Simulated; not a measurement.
Consider the redistribution: `O[Si](O)(O)O[SiH2]F` + `[AlH2][SiH]1C[SiH2]1` → `F[SiH2][SiH]1C[SiH2]1` + `O[Si](O)(O)[O][AlH2]`.

Computed with an electronic-structure code on PBE0-D4/def2-TZVP structures; ΔE is electronic, products minus reactants. CCSD(T)/CBS is the MP2 limit (def2-TZVPP, def2-QZVPP) plus CCSD(T) − MP2 in def2-TZVPP, frozen cores. DFT in def2-TZVPP. Each species was taken in one conformer, which may not be the lowest.

`O[Si](O)(O)O[SiH2]F`:

Cartesian coordinates in Å:
```
O -0.213 -1.178 1.657
Si -0.134 -0.958 0.048
O 0.738 -2.079 -0.753
O -1.645 -1.024 -0.548
O 0.583 0.488 -0.146
Si 0.415 2.091 0.009
F -0.068 2.694 -1.386
H -0.753 -1.905 1.972
H 1.692 -2.031 -0.689
H -1.741 -1.205 -1.484
H 1.738 2.677 0.306
H -0.613 2.429 1.015
```

`[AlH2][SiH]1C[SiH2]1`:

Cartesian coordinates in Å:
```
Al -1.885 0.595 -0.435
Si -0.516 -1.310 0.074
C 1.082 -0.794 0.965
Si 0.860 0.649 -0.212
H -2.611 0.511 -1.841
H -2.308 1.592 0.724
H 0.000 -1.934 -1.191
H 1.940 -1.439 0.799
H 0.965 -0.528 2.013
H 0.691 1.954 0.473
H 1.782 0.705 -1.367
```

`F[SiH2][SiH]1C[SiH2]1`:

```xyz
12

F    -1.740   -0.464   -2.732
Si   -1.244   -1.130   -1.356
Si   -0.726    0.436    0.267
C     1.003    1.236    0.146
Si    1.081   -0.030    1.540
H    -2.317   -2.049   -0.899
H    -0.010   -1.906   -1.651
H    -1.802    1.310    0.796
H     1.057    2.283    0.438
H     1.578    1.046   -0.757
H     1.898   -1.241    1.294
H     1.223    0.509    2.912
```

`O[Si](O)(O)[O][AlH2]`:

Cartesian coordinates in Å:
```
O 0.292 -0.996 1.733
Si -0.335 -0.645 0.267
O -1.813 0.011 0.495
O -0.357 -2.066 -0.545
O 0.496 0.453 -0.568
Al 1.048 2.028 -0.833
H 0.894 -1.741 1.766
H -2.389 -0.441 1.113
H -0.455 -2.020 -1.496
H 1.455 2.389 -2.316
H 1.163 3.027 0.384
```

(1) Is it downhill or uphill in electronic energy at CCSD(T)/CBS, and by how much? (Best estimate.)

(2) What do these levels give: r2SCAN-D4, PBE0, HF/def2-TZVPP, MP2/def2-TZVPP, CCSD(T)/def2-TZVPP, MP2/def2-QZVPP? (An estimate is asked.)

Largest T1 diagnostic among the species: 0.015.

Answers

(1) The calculation gave: Uphill: ΔE = +11.8 kJ/mol.

(2) The calculation gave: r2SCAN-D4 15.2, PBE0 13.8, HF/def2-TZVPP -11.8, MP2/def2-TZVPP 11.7, CCSD(T)/def2-TZVPP 12.9, MP2/def2-QZVPP 11.0 kJ/mol.

The D4 term adds +4.1 kJ/mol with B3LYP and +2.0 kJ/mol with PBE0; it sums over pairs of atoms, weighted by their polarisabilities, and B3LYP, whose exchange is more repulsive, gets the larger term. In def2-TZVPP, CCSD(T) changes the Hartree–Fock value by +24.7 kJ/mol (the triples alone add +5.4 kJ/mol) and MP2 changes it by +23.5 kJ/mol.

B3LYP here is the variant with VWN-RPA as its local correlation; programs differ in this.

Wall-clock times of runs on species here (11 to 12 atoms): PBE0-D4/def2-TZVPP single point (4 runs), 3.7 to 20 s each on 2 to 4 threads, plus one NVIDIA H100 GPU for one of the runs; MP2/def2-QZVPP single point (4 runs), 16 to 64 s each on 2 to 4 threads, plus one NVIDIA H100 GPU for one of the runs; PBE0-D4/def2-TZVP relaxation (4 runs), 34 s to 3.8 min each on 2 to 4 threads, plus one NVIDIA H100 GPU for one of the runs; PBE0-D4/def2-TZVP vibrational analysis (2 runs), 6 to 6.6 min each on 2 to 4 threads. They ran on various AMD EPYC and Intel Xeon processors (where recorded). Some hosts and some GPUs were shared with other jobs. The program was a development build.
